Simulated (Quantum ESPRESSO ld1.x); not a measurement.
Species: Am16+. Configuration: [Xe] 4f14 5d10 6s1. All-electron calculation, Dirac Kohn-Sham, LDA (Slater exchange, Perdew-Zunger correlation), spin-unpolarised, spherical densities, point nucleus. Program: ld1.x of Quantum ESPRESSO 7.5.

Unscreened Slater integrals over Kohn-Sham orbitals (eV). Large and small components are both included. Empty in this configuration: 6p1/2, 6p3/2, 7s1/2.

integral,value
"F0(7s1/2,7s1/2)",12.744
"F0(7s1/2,6p3/2)",14.503
"G1(7s1/2,6p3/2)",1.8931
"F0(7s1/2,6p1/2)",14.804
"G1(7s1/2,6p1/2)",1.4923
"F0(7s1/2,6s1/2)",14.970
"G0(7s1/2,6s1/2)",1.0399
"F0(7s1/2,5d5/2)",16.081
"G2(7s1/2,5d5/2)",1.0840
"F0(6p3/2,6p3/2)",18.373
"F2(6p3/2,6p3/2)",10.055
"F0(6p3/2,6p1/2)",19.082
"G2(6p3/2,6p1/2)",9.8141
"F0(6p3/2,6s1/2)",19.460
"G1(6p3/2,6s1/2)",11.920
"F0(6p3/2,5d5/2)",21.678
"F2(6p3/2,5d5/2)",8.3953
"G1(6p3/2,5d5/2)",2.3920
"G3(6p3/2,5d5/2)",2.4555
"F0(6p1/2,6p1/2)",19.948
"F0(6p1/2,6s1/2)",20.414
"G1(6p1/2,6s1/2)",14.171
"F0(6p1/2,5d5/2)",23.113
"G3(6p1/2,5d5/2)",3.3876
"F0(6s1/2,6s1/2)",20.931
"F0(6s1/2,5d5/2)",23.964
"G2(6s1/2,5d5/2)",4.4244
"F0(5d5/2,5d5/2)",30.996
"F2(5d5/2,5d5/2)",16.513
"F4(5d5/2,5d5/2)",11.350

Time and hardware: the run behind this took 0.78 s of wall time on one thread (processor not recorded).
